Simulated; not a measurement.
Values are calculated unless marked as measured or tabulated.
Species: Bh0.75+. Configuration: [Kr] 4d(3/2: 4, 5/2: 5.25) 4f14 5s2 5p6 5d10 5f14 6s2 6p6 6d5 7s2 (fractional occupations, a model configuration).

Code: a radial shooting solver on a logarithmic mesh with Libxc functionals. Model: Dirac Kohn-Sham, BLYP, spin-unpolarised, spherical densities, point nucleus; open shells fill j = l - 1/2 first.

Energy parts (Ry):
part                        energy
total                  -83704.5462
kinetic                115722.9552
electron-nucleus      -228253.7272
Hartree                 30110.6860
exchange-correlation    -1284.4602

Orbitals (lengths in bohr, moments of r in powers of bohr):
| orbital | occ. | eigenvalue (Ry) | <r> | small-component weight |
|---|---|---|---|---|
| 1s1/2 | 2 | -12510.95 | 0.01063 | 1.85e-01 |
| 2s1/2 | 2 | -2488.876 | 0.04373 | 4.51e-02 |
| 2p1/2 | 2 | -2408.044 | 0.03450 | 4.52e-02 |
| 2p3/2 | 4 | -1788.984 | 0.04705 | 3.52e-02 |
| 3s1/2 | 2 | -659.1950 | 0.1153 | 1.58e-02 |
| 3p1/2 | 2 | -623.1954 | 0.1073 | 1.57e-02 |
| 3p3/2 | 4 | -474.9414 | 0.1297 | 1.27e-02 |
| 3d3/2 | 4 | -422.9226 | 0.1108 | 1.26e-02 |
| 3d5/2 | 6 | -396.2733 | 0.1170 | 1.20e-02 |
| 4s1/2 | 2 | -184.3531 | 0.2477 | 6.06e-03 |
| 4p1/2 | 2 | -167.5938 | 0.2441 | 5.95e-03 |
| 4p3/2 | 4 | -125.9977 | 0.2854 | 4.81e-03 |
| 4d3/2 | 4 | -101.0628 | 0.2773 | 4.58e-03 |
| 4d5/2 | 5.25 | -94.04554 | 0.2886 | 4.34e-03 |
| 4f5/2 | 6 | -61.24540 | 0.2684 | 3.99e-03 |
| 4f7/2 | 8 | -59.21673 | 0.2737 | 3.89e-03 |
| 5s1/2 | 2 | -45.97375 | 0.4935 | 2.24e-03 |
| 5p1/2 | 2 | -38.78907 | 0.5048 | 2.12e-03 |
| 5p3/2 | 4 | -27.21600 | 0.5882 | 1.66e-03 |
| 5d3/2 | 4 | -17.05769 | 0.6287 | 1.43e-03 |
| 5d5/2 | 6 | -15.37662 | 0.6551 | 1.34e-03 |
| 5f5/2 | 6 | -3.66412 | 0.8011 | 8.96e-04 |
| 5f7/2 | 8 | -3.34630 | 0.8217 | 8.57e-04 |
| 6s1/2 | 2 | -7.87674 | 1.041 | 6.09e-04 |
| 6p1/2 | 2 | -5.50105 | 1.131 | 5.13e-04 |
| 6p3/2 | 4 | -3.38042 | 1.380 | 3.45e-04 |
| 6d3/2 | 4 | -0.89315 | 1.954 | 1.68e-04 |
| 6d5/2 | 1 | -0.75184 | 2.111 | 1.43e-04 |
| 7s1/2 | 2 | -0.95447 | 2.713 | 8.57e-05 |

The highest occupied level is 6d5/2 at -10.229 eV. Summed over all electrons, <r^2> = 74.79 bohr^2, which gives a Langevin (diamagnetic) susceptibility term of -59.2 x 10^-6 cm^3/mol. The density falls to 0.001 e/bohr^3 at r = 4.42 bohr.

Run time: the run behind this took 0.19 s of wall time on one thread (processor not recorded).
